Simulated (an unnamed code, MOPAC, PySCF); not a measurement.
Constitutional and geometric isomers with formula C3H6S. Isolated molecules, 0 K electronic values unless said otherwise. One relaxed conformer stands for each flexible species; it need not be the lowest. Strings in code marks are SMILES.

Quantity: vertical ionisation energy (energy after one electron is removed minus that of the parent at the parent's geometry), in eV. The restricted reference of `CC(C)=S` is unstable towards unrestricted orbitals.

Level 1: frozen-core CCSD(T)/cc-pVTZ // PBE0-D3(BJ)/def2-TZVP (unnamed code)
Level 2: minus the HOMO energy of PBE0-D3(BJ)/def2-TZVP (PySCF)
Level 3: minus the HOMO energy of PM6 // PBE0-D3(BJ)/def2-TZVP (MOPAC)
Level 4: HF/6-31G* // PBE0-D3(BJ)/def2-TZVP (PySCF)

```json
[
 {"species": "`SC1CC1` (H–S–C–C torsion 37°)", "level 2": "6.48", "level 3": "8.96", "level 4": "7.96"},
 {"species": "`C1CSC1`", "level 2": "6.26", "level 3": "8.68", "level 4": "7.58"},
 {"species": "`C=CCS` (C–C–C–S torsion -119°, C–C–S–H torsion 57°)", "level 2": "6.85", "level 3": "9.07", "level 4": "8.64"},
 {"species": "`C/C=C/S` (C–C–S–H torsion 0°)", "level 2": "6.21", "level 3": "8.64", "level 4": "7.48"},
 {"species": "`CC(C)=S`", "level 2": "6.26", "level 3": "8.79", "level 4": "7.38"}
]
```

What does level 1 give for each, and how far do the other levels lie from it on average?


- `SC1CC1` (H–S–C–C torsion 37°): 8.84
- `C1CSC1`: 8.61
- `C=CCS` (C–C–C–S torsion -119°, C–C–S–H torsion 57°): 9.22
- `C/C=C/S` (C–C–S–H torsion 0°): 8.49
- `CC(C)=S`: 8.55
Mean absolute difference from level 1, which has limits of its own, over these rows (drawn at random from the members that have all these levels): level 2 2.33 eV, level 3 0.147 eV, level 4 0.93 eV.
